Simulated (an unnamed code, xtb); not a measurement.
# Isomers of C3H2Zn in order of energy

3 gas-phase structures of C3H2Zn, found in a search over its isomers (lower ones may exist). Each was relaxed with GFN2-xTB:

A. `[C]1C=[CH][Zn]1`, a triplet
B. a singlet given by its coordinates
C. a triplet given by its coordinates

C (Å):

```xyz
6

C    -1.2794    1.3649    0.1616
C    -1.3197    0.0362   -0.0807
C    -1.4485   -1.1887   -0.1944
Zn   -1.0542   -2.9982   -1.0616
H    -0.6509    2.0099   -0.4277
H    -1.8622    1.8045    0.9520
```

Close contacts (Å): C1–C2 1.35, C2–C3 1.24, C3–Zn4 2.04, C1–H5 1.08, C1–H6 1.08.

B (Å):

```xyz
6

C     0.8557    1.4959    0.1619
C    -1.1247   -0.0279    0.8454
C    -0.0210    0.7604    0.5696
Zn   -0.4394   -1.6518    1.7575
H    -1.7227    0.4240    1.6546
H     1.5949    2.1244   -0.2379
```

Close contacts (Å): C1–C3 1.21, C2–C3 1.38, C2–Zn4 1.98, C1–H6 1.05, C2–H5 1.10.

Task: Which do you expect lowest at r2SCAN-D4/def2-SVP, and how would the others follow?

Result: Calculated order at r2SCAN-D4/def2-SVP: C (0.0), B (87.5), A (187.8) kJ/mol.

Energies above the lowest of each column, in kJ/mol:

| structure | HF/STO-3G | r2SCAN-D4/def2-SVP |
| --- | --- | --- |
| C | 0.0 | 0.0 |
| B | 739.2 | 87.5 |
| A | 202.9 | 187.8 |

Every level run on C puts it lowest or level with the lowest. Some further structures that were screened fall inside this span and aren't listed. Frequencies (B3LYP-D3(BJ)/def2-SVP) were run for C alone. GFN2-xTB has no spin polarisation and isn't compared across spin states. Open shells are spin-unrestricted, some with notable spin contamination.

Programs: unnamed code, xtb 6.7.1.

Wall-clock times with 6 atoms in the input: unnamed code (9 runs), 0.6 s to 4.5 min each. They ran on 2 threads of Arm Neoverse V2. The hosts were shared, so the times are rough. The unnamed code was a development build.
